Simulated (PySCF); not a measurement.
C₇H₁₀GaN.
SMILES with atom numbers: `[CH2:1]=[CH:2][c:3]1[cH:4][cH:5][n+:6]([GaH3-:7])[cH:8][cH:9]1` (hydrogens: H10, H11 on C1; H12 on C2; H13 on C4; H14 on C5; H15, H16, H17 on Ga7; H18 on C8; H19 on C9)

Level: PBE0/pcSseg-1 in PySCF, non-relativistic, on one gas-phase PBE0-D3(BJ)/def2-SVP geometry that isn't relaxed in the solvent. The solvent is an IEF-PCM continuum (Bondi radii, 1.10 Å for H, scaled by 1.2). Only the electrostatic response of the medium enters. Spin–orbit coupling is left out although an atom past zinc is present.

Gas phase at PBE0/pcSseg-1: HOMO -7.16 eV, LUMO -2.54 eV, dipole 7.61 D.

**Question.** What does the continuum do to the energy, the frontier levels and the dipole at PBE0/pcSseg-1 in chloroform and tetrahydrofuran?

**Answer.** 
```csv
solvent,ε,E(solvent) − E(gas) (kcal/mol),polarisation term (kcal/mol),distortion of the solute (kcal/mol),HOMO (eV),LUMO (eV),dipole (D)
chloroform,4.711,-7.11,-7.95,0.84,-7.50,-2.19,8.92
tetrahydrofuran,7.426,-8.10,-9.20,1.10,-7.50,-2.15,9.09
```

The polarisation term is half the interaction of the solute with the surface charges that it induces; the rest is the cost of distorting the solute's density. The sum is the electrostatic part of solvation alone. From chloroform to tetrahydrofuran the lowering changes by a factor 1.14, Onsager's factor (ε − 1)/(2ε + 1) by 1.14 and ε itself by 1.6.

**Question.** Which radius a makes the point-dipole formula ΔE = −[(ε − 1)/(2ε + 1)]·μ²/a³ give the value in tetrahydrofuran, with the gas-phase dipole?

**Answer.** μ = 2.993 au and |ΔE| = 0.01291 Eh give a = 3.47 Å; the farthest nucleus lies 4.69 Å from the centroid of the nuclei, so such a sphere wouldn't even hold the nuclei. The formula assumes a rigid point dipole at the centre of a sphere.

**Question.** Which Mulliken charges (PBE0/pcSseg-1) respond most in chloroform (means over atoms taken as equivalent)?

**Answer.** 
| atoms | environment | gas (e) | solvent (e) | change |
| --- | --- | --- | --- | --- |
| Ga7 | gallium bonded to N and 3 H | +0.384 | +0.462 | +0.078 |
| H15/H16/H17 | hydrogen on gallium | -0.172 | -0.210 | -0.038 |
| C3 | substituted aromatic carbon | -0.108 | -0.127 | -0.019 |
| N6 | nitrogen bonded to 2 C and Ga | -0.687 | -0.703 | -0.016 |
| H13/H19 | aromatic hydrogen | +0.106 | +0.121 | +0.015 |
| H10 | vinylic hydrogen | +0.139 | +0.152 | +0.013 |
| H12 | vinylic hydrogen | +0.105 | +0.116 | +0.011 |
| H11 | vinylic hydrogen | +0.142 | +0.151 | +0.009 |
| H14/H18 | aromatic hydrogen | +0.141 | +0.149 | +0.008 |
| C2 | alkene CH carbon | -0.136 | -0.143 | -0.007 |
| C4/C9 | aromatic CH carbon | -0.140 | -0.133 | +0.007 |
| C5/C8 | aromatic CH next to a ring nitrogen | +0.285 | +0.279 | -0.006 |

**Question.** Which Mayer bond orders change most in chloroform?

**Answer.** 
```
   bond  length (Å)    gas  solvent  change
 N6–Ga7       2.121  0.237    0.278  +0.041
  N6–C8       1.335  1.334    1.315  -0.019
Ga7–H15       1.585  0.938    0.919  -0.019
  C5–N6       1.338  1.312    1.294  -0.018
  C4–C5       1.384  1.465    1.475  +0.010
  C8–C9       1.387  1.431    1.441  +0.010
Ga7–H16       1.585  0.920    0.911  -0.009
Ga7–H17       1.585  0.920    0.911  -0.009
```

Hardware: Arm Neoverse V2, one thread, no GPU, on a shared host. Cost: 41 s, 1.3 GiB resident at most. This is the whole shielding run at PBE0/pcSseg-1 in tetrahydrofuran, SCF included.

Shape of the structure used: `[CH2:1]=[CH:2][c:3]1[cH:4][cH:5][n+:6]([GaH3-:7])[cH:8][cH:9]1`: C1–C2–C3–C4 0°.
